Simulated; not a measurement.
Computed with an electronic-structure code on PBE0-D4/def2-TZVP structures; ΔE is electronic, products minus reactants. CBS: MP2 limit from def2 TZ/QZ plus the TZ coupled-cluster correction, frozen cores. DFT in def2-TZVPP. B3LYP here is the variant with VWN-RPA as its local correlation; programs differ in this. One conformer a species, not always the lowest.

Reaction (formal exchange of groups at the Si–B bond): `FB([SiH3])C[SiH3]` + `C#CCCl` → `C#CC[SiH3]` + `FB(Cl)C[SiH3]`

Q: Is it downhill or uphill in electronic energy at CCSD(T)/CBS, and by how much? (An estimate is asked.)

A: Computed: Downhill: ΔE = -193.6 kJ/mol.

Q: What do these levels give: B3LYP-D4, ωB97X-V, B2PLYP, r2SCAN, PBE0, B3LYP, HF/def2-TZVPP, CCSD/def2-TZVPP, CCSD(T)/def2-TZVPP, HF/def2-QZVPP, MP2/CBS(def2), CCSD/CBS(def2)? (Best estimate.)

A: the program gave: B3LYP-D4 -188.8, ωB97X-V -191.2, B2PLYP -194.9, r2SCAN -196.4, PBE0 -189.7, B3LYP -188.4, HF/def2-TZVPP -201.6, CCSD/def2-TZVPP -195.6, CCSD(T)/def2-TZVPP -194.4, HF/def2-QZVPP -201.7, MP2/CBS(def2) -205.6, CCSD/CBS(def2) -194.8 kJ/mol.

Largest T1 diagnostic among the species: 0.013.

From PBE to PBE0 (25 % exact exchange), in def2-TZVPP and without D4, ΔE moves by −8.5 kJ/mol.

Wall times of runs on species here (7 to 13 atoms): PBE0-D4/def2-TZVPP single point (4 runs), 1.2 to 4.4 s each; PBE0-D4/def2-TZVP vibrational analysis (3 runs), 43 s to 3.5 min each. They ran on 2 to 4 threads of various AMD EPYC, Arm Neoverse and Intel Xeon processors. The hosts were shared, so the times are rough. The program was a development build.
